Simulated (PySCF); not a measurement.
Level dependence for W(CO)6 (SMILES [O+]#[C-]->[W](<-[C-]#[O+])(<-[C-]#[O+])(<-[C-]#[O+])(<-[C-]#[O+])<-[C-]#[O+])

Cartesian coordinates in Å; atom numbers follow the order of the lines, from 1:
```xyz
13

W     0.0005   -0.0005   -0.0003
C    -0.0103   -0.0031    2.0100
O    -0.0181   -0.0046    3.1469
C     0.0098    0.0036   -2.0106
O     0.0159    0.0079   -3.1473
C     2.0110    0.0084    0.0059
O     3.1478    0.0135    0.0075
C    -2.0099   -0.0092   -0.0078
O    -3.1466   -0.0149   -0.0120
C    -0.0096    2.0099    0.0030
O    -0.0173    3.1466    0.0055
C     0.0108   -2.0105   -0.0014
O     0.0162   -3.1473    0.0004
```

Two-component X2C with spin–orbit coupling, PySCF, GFN2-xTB geometry. At PBE/x2c-SVPall-2c (x2c-SVPall-2c with free s on W), spin–orbit X2C, in dichloromethane: σ(W, atom 1), ppm = 9056; σ(C2), ppm = 21.5; Vzz(W, atom 1), au = -0.164.

Task: How do these values move with PBE/x2c-SVPall-2c (x2c-SVPall-2c with free s on W), spin–orbit X2C, in water; PBE/x2c-SVPall-2c (x2c-SVPall-2c with free s on W), spin–orbit X2C?

Result: 
```json
{"level": "PBE/x2c-SVPall-2c (x2c-SVPall-2c with free s on W), spin–orbit X2C, in water", "σ(W, atom 1), ppm": "9052", "σ(C2), ppm": "21.3", "Vzz(W, atom 1), au": "-0.164", "basis functions": "277"}
{"level": "PBE/x2c-SVPall-2c (x2c-SVPall-2c with free s on W), spin–orbit X2C", "σ(W, atom 1), ppm": "9071", "σ(C2), ppm": "22.5", "Vzz(W, atom 1), au": "-0.164", "basis functions": "277"}
```

σ(W, atom 1), ppm: from 9052 (PBE/x2c-SVPall-2c (x2c-SVPall-2c with free s on W), spin–orbit X2C, in water) to 9071 (PBE/x2c-SVPall-2c (x2c-SVPall-2c with free s on W), spin–orbit X2C). σ(C2), ppm: from 21.3 (PBE/x2c-SVPall-2c (x2c-SVPall-2c with free s on W), spin–orbit X2C, in water) to 22.5 (PBE/x2c-SVPall-2c (x2c-SVPall-2c with free s on W), spin–orbit X2C). Vzz(W, atom 1), au: from -0.164 (PBE/x2c-SVPall-2c (x2c-SVPall-2c with free s on W), spin–orbit X2C) to -0.164 (PBE/x2c-SVPall-2c (x2c-SVPall-2c with free s on W), spin–orbit X2C, in dichloromethane).

Cost: 3 timed runs behind this (inputs of 13 atoms) needed 2.4 to 3.3 min of wall time each, on one thread of Arm Neoverse V2. The hosts were shared, so the times are rough.
